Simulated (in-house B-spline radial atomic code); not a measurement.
The outermost shell (largest non-relativistic mean radius) with and without relativity; Dirac values are averaged over j. Computed with a B-spline radial code for spherical atoms: non-relativistic Hartree-Fock and Dirac-Hartree-Fock, averages of the configuration (point nuclei without relativity, finite nuclei with it).

For ions that NIST doesn't list, the configuration is carried over from the isoelectronic series.

```
 ion           configuration  outermost shell  radius non-relativistic (bohr)  radius Dirac (bohr)  radius change (%)  level non-relativistic (eV)  level Dirac (eV)  spin-orbit splitting (eV)
 F2+            [He] 2s2 2p3               2s                         0.91922              0.91804           -0.12886                      -79.768           -79.881                          -
Cl2+            [Ne] 3s2 3p3               3p                          1.6115               1.6105           -0.05877                      -37.906             -37.9                    0.16353
Br2+       [Ar] 3d10 4s2 4p3               4p                           1.875               1.8666           -0.44805                      -33.532            -33.59                     0.6484
 I2+       [Kr] 4d10 5s2 5p3               5p                          2.2511               2.2259            -1.1199                      -28.759           -28.928                     1.3082
At2+  [Xe] 4f14 5d10 6s2 6p3               6p                          2.4455               2.3609            -3.4597                      -26.802           -27.466                     3.9399
Ts2+  [Rn] 5f14 6d10 7s2 7p3               7p                          2.7152               2.5152            -7.3691                      -24.488           -26.578                       10.8
```

Run times: 12 timed runs behind this took 0.03 to 2.4 s of wall time each (median 0.49 s), on one thread (processor not recorded).
